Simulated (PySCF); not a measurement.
Write Cartesian coordinates for TcH(CO)5, `[H][Tc](<-[C-]#[O+])(<-[C-]#[O+])(<-[C-]#[O+])(<-[C-]#[O+])<-[C-]#[O+]` as optimised with PBE0-D3(BJ)/def2-SVP. (Singlet state.)

```xyz
12
C5HO5Tc angstrom
Tc     0.0108   -0.0071    0.0883
H      0.0004   -0.0073    1.7928
C      0.0150   -0.0068   -1.8965
O      0.0117   -0.0076   -3.0387
C      1.9836    0.0127    0.2913
O      3.1097    0.0240    0.4620
C     -1.9637   -0.0263    0.2733
O     -3.0909   -0.0358    0.4356
C     -0.0098    1.9625    0.3127
O     -0.0210    3.0842    0.5103
C      0.0300   -1.9767    0.3115
O      0.0396   -3.0986    0.5083
```

Orientation and origin are arbitrary. Atoms count from 1 in this order. All 5 C–O bonds measure 1.139 to 1.142 Å. Tc1 (technetium bonded to 5 C and H) is distorted octahedral (the three widest angles are 179.8°, 168.8° and 167.0°, the others run from 83.5° to 96.5°). All 5 C–Tc bonds measure 1.982 to 1.985 Å.

Bonds between heavy atoms (Å): Tc1–C3 1.985, Tc1–C5 1.983, Tc1–C7 1.983, Tc1–C9 1.982, Tc1–C11 1.982, C3–O4 1.142, C5–O6 1.139, C7–O8 1.139, C9–O10 1.139, C11–O12 1.139.

Computed, not measured: PySCF 2.14.0, PBE0-D3(BJ)/def2-SVP geometry optimisation, gas phase, def2 core potentials past Kr.

No PBE0-D3(BJ)/def2-SVP frequencies stand behind this structure, so it isn't proved a minimum.

Time and hardware: the PBE0-D3(BJ)/def2-SVP geometry optimisation behind this (12 atoms in its input) needed 2.6 min (wall time) on one thread of Intel Xeon Platinum 8488C, with a peak memory of 0.77 GiB. The host was shared, so the time is rough.
